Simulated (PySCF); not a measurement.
# Identify the compound

An unknown has the formula C6H9FOSi. Its calculated NMR data are:

¹H NMR (400 MHz, computed): δ 7.11 (m, 1H), 7.02 (m, 1H), 5.65 (m, 2H), 4.76 (q, 2H), 0.31 (t, 3H).

¹³C{¹H} NMR (computed): δ 162.0, 159.2, 129.7, 120.7, 79.2, -4.5.

Computational details: geometry: GFN2-xTB, GIAO PBE0/pcSseg-1 shieldings, in PySCF 2.14 (one computed conformer, non-relativistic, no solvent, rapidly exchanging positions averaged).

References, each an isolated molecule treated in the same way: ¹H (σ = 31.72 ppm) and ¹³C (σ = 186.93 ppm) against TMS.

Which candidate is it?
A. CC#CC[SiH2]O/C=C\F
B. C#C/C=C(\CCF)[SiH2]O
C. C#C[C@@H]1COC[C@@H](F)[SiH2]1
D. C#C[C@@H]1COC[C@H](F)[SiH2]1
E. C[SiH2]c1ccc(CF)o1
F. C=C[C@@H]1C(=C)[C@@H]1O[SiH2]F

Answers

E. 

1. Rings plus π bonds: 3 (1 ring in the answer).
2. 6 carbon signals for 6 carbons: no two carbons are equivalent.
3. Carbon types of the structure: 2 × C, 2 × CH, 1 × CH2, 1 × CH3, leaving 2 H on heteroatoms.
4. δC 162.0, 159.2: substituted aromatic carbon next to the ring oxygen.
5. δC 129.7, 120.7: aromatic CH.
6. δC 79.2: sp3 CH2 bonded to F, on an aromatic ring; the inductive effect lowers its shielding.
7. δH 7.11, 7.02: hydrogen on an aromatic CH; aromatic region.
8. δH 0.31: hydrogen on a methyl carbon bonded to Si; an electropositive neighbour shields it, as in TMS itself.

The others: C#C/C=C(\CCF)[SiH2]O has carbons computed at 169.8, 126.3, 98.1, 90.5, 84.2, 37.8, with a different DEPT pattern; C=C[C@@H]1C(=C)[C@@H]1O[SiH2]F would give 9 signals for carbon-bound and other non-exchanging H, not 5; C#C[C@@H]1COC[C@@H](F)[SiH2]1 would give 9 signals for carbon-bound and other non-exchanging H, not 5; C#C[C@@H]1COC[C@H](F)[SiH2]1 would give 9 signals for carbon-bound and other non-exchanging H, not 5; CC#CC[SiH2]O/C=C\F has carbons computed at 143.9, 134.2, 80.8, 78.2, 6.1, 4.9.

Splittings by ¹⁹F in the carbon and heteronuclear signals aren't shown, as no couplings were computed. Shifts are as computed. Against solution values, carbons near 30 ppm lie about +3 ppm off and those near 130 ppm about +5 ppm. Of 1211 compounds with measured shifts, 218 miss one by over three times the rms of a fit or turn the order of signals round; such compounds aren't used in these exercises. No couplings were computed; multiplicities are counted from neighbouring protons, with m where these are inequivalent, close in shift, in a saturated or five-membered ring or joined by F or P, and br s for small geminal =CH2 splittings.

Run times: 6 timed runs behind this (PBE0/pcSseg-1 NMR shielding; inputs of 18 atoms) took 35 s to 1.8 min of wall time each (median 63 s), on one thread of various Arm Neoverse and Intel Xeon processors (where recorded). Some hosts were shared, so the times are rough.
